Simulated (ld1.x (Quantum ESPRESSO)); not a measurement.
## Am: one change to a TM potential, before and after

Am (Z = 95), norm-conserving Troullier–Martins (Kleinman–Bylander form), made with ld1.x (Quantum ESPRESSO) 7.5 (PBE, scalar-relativistic). Core [Rn] 5f6, reference 6d1 7s1 7p0 (charge +1). Waves: 7p (bound, empty): rc 4.20 bohr; 6d (bound): rc 2.15 bohr; 7s (bound): rc 3.25 bohr. Local part: the s channel. Core correction: Bessel-smoothed model core inside 1.50 bohr.

Change: wave 7s (bound): rc 3.25 bohr becomes 7s (bound): rc 4.70 bohr.

Cutoffs: the cutoffs (Ry, on a coarse ladder) from which the occupation-weighted sum of valence levels, in a spherical-Bessel basis at the reference potential, stays within 10 and 1 mRy of its value at 400 Ry; they do not see the model core or the augmentation charge, which bear on the density cutoff. Errors are all-electron minus pseudo energies relative to the spin-unpolarised reference configuration.

How do hardness, ghosts and transferability respond?

The potential gets neither clearly harder nor softer (10 Ry and 18 Ry → 10 Ry and 18 Ry); of the 7 tests that both files solve, the error grows in 3 and shrinks in 3 by more than 15 % and 0.3 meV (median size 27.8 → 22.6 meV); neither file shows a bound ghost.

| quantity | base | changed |
| --- | --- | --- |
| cutoff, loose | 10 Ry | 10 Ry |
| cutoff, tight | 18 Ry | 18 Ry |
| bound ghosts | none | none |
| error for 6d1 7s2 7p0, meV [ΔE -7.03 eV] | -10 | -4.9 |
| error for 6d1 7s0 7p0, meV [ΔE 12.64 eV] | -50 | -94 |
| error for 6d1 7s1.5 7p0, meV [ΔE -4.18 eV] | -2.6 | -2.5 |
| error for 6d1 7s0 7p1, meV [ΔE 4.36 eV] | -28 | -64 |
| error for 6d1.5 7s1.5 7p0, meV [ΔE -5.84 eV] | -27 | -13 |
| error for 6d1 7s0 7p2, meV [ΔE 0.11 eV] | -30 | -66 |
| error for 6d2 7s1 7p0, meV [ΔE -4.62 eV] | -56 | -23 |

Of two timed runs behind this, the shorter took 2.4 s of wall time and the longer 2.5 s, on one thread (processor not recorded).
